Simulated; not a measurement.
`BCBCC#C` + `C#CN` → `C#CCNC#C` + `BCB`  (substitution at a C–B bond)

Isolated molecules relaxed with PBE0-D4/def2-TZVP; ΔE leaves out vibrations. CCSD(T)/CBS is the MP2 limit (def2-TZVPP, def2-QZVPP) plus CCSD(T) − MP2 in def2-TZVPP, frozen cores. This one scheme is used for every species. DFT in def2-TZVPP. B3LYP here is the variant with VWN-RPA as its local correlation; programs differ in this. One conformer a species, not always the lowest.

`BCBCC#C`:

Z-matrix (Å, degrees):
```
B
C 1 1.804
C 1 1.687 2 117.6
H 1 1.207 2 94.4 3 110.7
H 1 1.201 2 103.8 3 -130.0
C 2 1.237 1 92.9 3 23.6
H 2 1.070 1 119.2 3 -155.4
B 3 1.497 1 90.6 2 -56.1
H 3 1.089 1 107.3 2 65.4
H 3 1.089 1 105.7 2 -175.2
C 6 1.419 2 162.1 1 1.5
H 8 1.195 3 125.0 1 -85.9
H 11 1.091 6 112.7 2 -105.6
H 11 1.089 6 113.2 2 126.3
```

`C#CN`:

```xyz
6

C    -1.279    0.254    0.623
C    -0.246    0.051    0.044
N     0.877   -0.167   -0.662
H    -2.191    0.432    1.140
H     1.594    0.533   -0.548
H     1.245   -1.104   -0.598
```

`C#CCNC#C`:

Cartesian coordinates in Å:
```
C -1.976 1.313 0.715
C -1.420 0.389 0.189
C -0.726 -0.744 -0.414
N 0.575 -1.039 0.177
C 1.589 -0.207 -0.106
C 2.505 0.509 -0.409
H -2.466 2.139 1.174
H -1.346 -1.641 -0.329
H -0.572 -0.562 -1.480
H 0.520 -1.299 1.152
H 3.318 1.143 -0.670
```

`BCB`:

Z-matrix (Å, degrees):
```
C
B 1 1.551
B 1 1.550 2 108.9
H 1 1.106 2 102.2 3 -107.9
H 1 1.089 2 115.0 3 130.8
H 2 1.197 1 121.3 3 -118.6
H 2 1.197 1 119.8 3 60.6
H 3 1.197 1 121.4 2 118.0
H 3 1.197 1 119.8 2 -61.2
```

CCSD(T)/CBS gives +81.9 kJ/mol.

(1) Another level gave +72.4 kJ/mol. Which?
A. PBE/def2-TZVPP
B. B2PLYP/def2-TZVPP
C. B3LYP-D4/def2-TZVPP
D. ωB97M-V/def2-TZVPP

Largest T1 diagnostic among the species: 0.016.

Answers

(1) B. B2PLYP 72.4, PBE 116.9, B3LYP-D4 76.9, ωB97M-V 88.4 kJ/mol.

The D4 term adds +10.0 kJ/mol with B3LYP and +4.9 kJ/mol with PBE0; it sums over pairs of atoms, weighted by their polarisabilities, and B3LYP, whose exchange is more repulsive, gets the larger term. From PBE to PBE0 (25 % exact exchange), in def2-TZVPP and without D4, ΔE moves by −11.5 kJ/mol. In def2-TZVPP, CCSD(T) changes the Hartree–Fock value by +86.8 kJ/mol (the triples alone add +15.5 kJ/mol) and MP2 changes it by +96.5 kJ/mol.

CCSD(T)/CBS has its own doubt, a few kJ/mol and more with outer-core shells, so smaller differences from it don't rank the levels.

Wall-clock times of runs on species here (6 to 14 atoms): PBE0-D4/def2-TZVPP single point (4 runs), 0.6 to 3.5 s each on 2 to 4 threads; B97M-V/def2-TZVPP single point (3 runs), 1.4 to 12 s each on 2 to 4 threads; wB97M-V/def2-TZVPP single point (4 runs), 1.9 to 14 s each on 2 to 4 threads; MP2/def2-QZVPP single point (3 runs), 12 to 38 s each on 2 to 4 threads; PBE0-D4/def2-TZVP vibrational analysis (3 runs), 15 s to 4.3 min each on 2 to 4 threads; CCSD(T)/def2-QZVPP single point, 2.9 min on 2 threads. The processor was Arm Neoverse V1 (where recorded). Some hosts were shared with other jobs. The program was a development build.
